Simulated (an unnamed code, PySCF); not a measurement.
C₄H₃N₂, SMILES [c]1cncnc1, multiplicity 2. Atoms are numbered in the order given.

```xyz
9

C      0.0000     0.0000     1.3659
C      0.0000     1.2009     0.6898
N      0.0000     1.1915    -0.6481
C      0.0000     0.0000    -1.2380
N      0.0000    -1.1915    -0.6481
C      0.0000    -1.2009     0.6898
H      0.0000     2.1749     1.1918
H      0.0000     0.0000    -2.3347
H      0.0000    -2.1749     1.1918
```
Charge 0, spin multiplicity 2.

Coordinates come from a PBE0-D3(BJ)/def2-SVP optimisation. The isomer is the one that the SMILES or the coordinates give; other isomers of the formula were not compared.

Two levels are set side by side: PBE-D3(BJ)/def2-SVP (unnamed code) and PBE0-D3(BJ)/def2-SVP (unnamed code). Each level has its own optimised geometry; the coordinates shown are those of the second. Frequencies come from the Hessian of PySCF at each geometry. Differences are taken from unrounded values.

```tsv
quantity	PBE0-D3(BJ)
mean bond length (Å)	1.264
bond C1–C2 (Å)	1.378
bond C1–C6 (Å)	1.378
bond C2–N3 (Å)	1.338
bond N3–C4 (Å)	1.330
bond C4–N5 (Å)	1.330
bond N5–C6 (Å)	1.338
bond C2–H7 (Å)	1.096
bond C4–H8 (Å)	1.097
bond C6–H9 (Å)	1.096
highest harmonic wavenumber (cm⁻¹)	3195
mean harmonic wavenumber (cm⁻¹)	1354
zero-point energy (kcal/mol)	40.66
```

### Question
What does PBE-D3(BJ) give, and how far is it from PBE0-D3(BJ)? (An estimate is asked for; the answer gives what the named calculation found.)

### Answer

```json
[
 {"quantity": "mean bond length (Å)", "PBE-D3(BJ)": "1.275", "PBE-D3(BJ) minus PBE0-D3(BJ)": "0.011"},
 {"quantity": "bond C1–C2 (Å)", "PBE-D3(BJ)": "1.387", "PBE-D3(BJ) minus PBE0-D3(BJ)": "0.009"},
 {"quantity": "bond C1–C6 (Å)", "PBE-D3(BJ)": "1.387", "PBE-D3(BJ) minus PBE0-D3(BJ)": "0.009"},
 {"quantity": "bond C2–N3 (Å)", "PBE-D3(BJ)": "1.353", "PBE-D3(BJ) minus PBE0-D3(BJ)": "0.015"},
 {"quantity": "bond N3–C4 (Å)", "PBE-D3(BJ)": "1.341", "PBE-D3(BJ) minus PBE0-D3(BJ)": "0.011"},
 {"quantity": "bond C4–N5 (Å)", "PBE-D3(BJ)": "1.341", "PBE-D3(BJ) minus PBE0-D3(BJ)": "0.011"},
 {"quantity": "bond N5–C6 (Å)", "PBE-D3(BJ)": "1.353", "PBE-D3(BJ) minus PBE0-D3(BJ)": "0.015"},
 {"quantity": "bond C2–H7 (Å)", "PBE-D3(BJ)": "1.104", "PBE-D3(BJ) minus PBE0-D3(BJ)": "0.009"},
 {"quantity": "bond C4–H8 (Å)", "PBE-D3(BJ)": "1.106", "PBE-D3(BJ) minus PBE0-D3(BJ)": "0.009"},
 {"quantity": "bond C6–H9 (Å)", "PBE-D3(BJ)": "1.104", "PBE-D3(BJ) minus PBE0-D3(BJ)": "0.009"},
 {"quantity": "highest harmonic wavenumber (cm⁻¹)", "PBE-D3(BJ)": "3094", "PBE-D3(BJ) minus PBE0-D3(BJ)": "-101"},
 {"quantity": "mean harmonic wavenumber (cm⁻¹)", "PBE-D3(BJ)": "1299", "PBE-D3(BJ) minus PBE0-D3(BJ)": "-55"},
 {"quantity": "zero-point energy (kcal/mol)", "PBE-D3(BJ)": "39.00", "PBE-D3(BJ) minus PBE0-D3(BJ)": "-1.66"}
]
```

GGA bonds tend to be longer and softer than those of functionals with exact exchange. Differences between two approximate levels are no errors against the true value.
